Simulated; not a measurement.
The gradient vanishes at this geometry of WF3Cl3 (point group C3v).

```xyz
7

W      0.0000     0.0000    -0.0821
Cl     1.8252     0.0000     1.3277
Cl    -0.9126     1.5807     1.3276
Cl    -0.9126    -1.5807     1.3276
F      1.4149     0.0000    -1.3003
F     -0.7075     1.2253    -1.3003
F     -0.7075    -1.2253    -1.3003
```
Charge 0, spin multiplicity 1.

Minimum or saddle, according to B3LYP (VWN5)/def2-TZVP with def2 ECPs, restricted?

First-order saddle, 85i cm⁻¹. Vibrational wavenumbers (cm⁻¹): 85i, 143, 143, 202, 242, 242, 284, 284, 361, 361, 374, 402, 627, 627, 691. The lowest imaginary mode moves mainly F5, F6, F7. Stepping along it and relaxing lowers the energy by 0.67 eV: the bonds are kept, in a shape that is octahedral, trans Cl/F, Cl/F, Cl/F (that point against this one: bond angles, sorted within each type of ligand pair, differing by up to 45°), and this is the fac isomer (minimum). Another start of this set ends 0.065 eV lower than the final point (octahedral, trans Cl/Cl, Cl/F, F/F; that end against the fac minimum: bond angles, sorted within each type of ligand pair, differing by up to 91°; C2v). Spin–orbit coupling is left out, which matters for heavy atoms.
